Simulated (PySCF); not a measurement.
# How methods differ on the ionisation energy of Hs⁸⁹⁺

Hs⁸⁹⁺ [Ar] 3d1 (2D) → Hs⁹⁰⁺ [Ar] (1S), as a difference of total energies. All numbers are calculated (PySCF 2.14, the spin-free X2C one-electron Hamiltonian (Gaussian nucleus), in an even-tempered Gaussian basis (16 s from 36 bohr⁻², ratio 2.5; 13 p from 46 bohr⁻², ratio 2.5; 7 d from 46 bohr⁻², ratio 2.5; 4 f from 160 bohr⁻², ratio 2.7; 3 g from 240 bohr⁻², ratio 2.7)). Correlated levels: outer shells: [Ne] frozen; virtual orbitals above 40 to 60 times the deepest correlated orbital energy dropped. The calculations carry no spin-orbit coupling.

```json
{"method": "UHF", "ionisation energy (eV)": "13336.3"}
{"method": "LDA", "ionisation energy (eV)": "13335.0"}
{"method": "PBE", "ionisation energy (eV)": "13338.6"}
{"method": "PBE0", "ionisation energy (eV)": "13338.4"}
{"method": "r2SCAN", "ionisation energy (eV)": "13339.8"}
{"method": "B2PLYP", "ionisation energy (eV)": "13338.4"}
{"method": "TPSSh", "ionisation energy (eV)": "13338.0"}
{"method": "MP2 (outer shells)", "ionisation energy (eV)": "13336.3"}
{"method": "SCS-MP2 (outer shells)", "ionisation energy (eV)": "13336.3"}
```

A first-order spin-orbit estimate (lowest level to lowest level, LS coupling) adds 262.5 eV.

Breit and QED terms and the two-electron picture change are absent.

First order in ζ underestimates the shift of j = l − 1/2 levels at high Z.

For comparison: 13600 ± 300 eV (theoretical estimate listed by NIST; NIST Atomic Spectra Database, ionization energies).
